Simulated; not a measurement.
# Molecular dynamics of ClFH$_{4}$NO$_{2}$Ta

Input:

```yaml
crystal:
  periodic: [false, false, false]
  atoms:
    - { symbol: Ta, position_ang: [-0.03833, 0.16389, 0.094186] }
    - { symbol: F, position_ang: [1.582453, 1.103003, -0.194886] }
    - { symbol: Cl, position_ang: [1.044294, -1.009758, 1.826648] }
    - { symbol: "N", position_ang: [0.158071, -0.323838, -1.796767] }
    - { symbol: H, position_ang: [-0.468921, -0.917215, -2.315201] }
    - { symbol: H, position_ang: [0.913045, 0.031155, -2.364135] }
    - { symbol: O, position_ang: [-0.997532, 1.733304, 0.484098] }
    - { symbol: H, position_ang: [-1.869807, 2.107969, 0.416202] }
    - { symbol: O, position_ang: [-1.517854, -1.000178, 0.180305] }
    - { symbol: H, position_ang: [-2.037619, -1.790033, 0.25895] }
basis:
  gaussian: { orbitals: def2-SVP }
hamiltonian:
  xc: { name: BHLYP }
  dispersion: d4
md:
  timestep: 3.0
  n_steps: 40
  ensemble: nve
  temperature: 700.0
  initial_velocities: maxwell_boltzmann
  seed: 698657
```

Command:

```bash
$ dft run input.yaml --threads 2 --pin off --max-ram 3072MiB --backend cpu --events-out ev --progress --plain --runs-dir out
```

It starts from a relaxed structure.

Output, in part (warnings, step lines):

```
md step     0: t =     0.00 fs  T =   700.0 K  F+E_penalty+E_count = -22430.41569860 eV  E_kin = 0.723856 eV  conserved = -22429.69184261 eV  (31 SCF iters)
[... lines left out ...]
Error: SIGTERM received: run cancelled behind 629 evaluations of the mean field
```

The steps, from the saved trajectory:

```tsv
time (fs)	T (K)	potential energy less start (eV)	conserved less start (meV/atom)
0.0	700	0.000	0.00
3.0	675	0.208	18.26
6.0	1642	1.353	232.69
9.0	3817	8.150	1137.30
12.0	3030	9.426	1183.50
15.0	1057396	54.483	114719.15
18.0	4425328	35.201	461062.02
21.0	4570944	48.947	477494.43
24.0	4702449	52.940	491492.44
27.0	4705962	48.677	491429.47
30.0	4712838	40.113	491284.00
33.0	4710621	42.985	491341.98
36.0	4707891	45.884	491349.57
39.0	4705653	48.223	491352.11
42.0	4704178	49.718	491349.02
```

The calculation hadn't finished when its time ran out. The conserved energy changed by up to 490000 meV per atom, so the integration failed: the time step of 3 fs is too long for the fastest motions that this run met, and the later frames carry no physical meaning.

Parted: Ta1–O7 1.88 → 4.50 Å, Ta1–O9 1.88 → 17.64 Å, N4–H5 1.01 → 30.41 Å, N4–H6 1.01 → 25.98 Å, O7–H8 0.95 → 8.18 Å, O9–H10 0.95 → 261.45 Å. It ends as ClFNTa + H + H + H + H + O + O. Pairs count as bonded within 1.25 times the sum of covalent radii (0.12 Å more for H–H).

Last frame:

```xyz
10
Properties=species:S:1:pos:R:3
Ta 0.092 0.157 0.340
F 2.112 1.039 0.063
Cl 1.062 -1.259 1.746
N -0.807 -1.185 -2.083
H -12.028 -13.567 -27.491
H 20.908 -0.196 -16.307
O 2.917 2.256 -2.469
H -4.780 1.575 0.198
O -6.317 16.000 4.704
H -14.072 -243.347 -27.441
```

Run time: 31 min on 2 threads of AMD EPYC (Zen 3), on a shared host, peak memory 0.39 GiB.
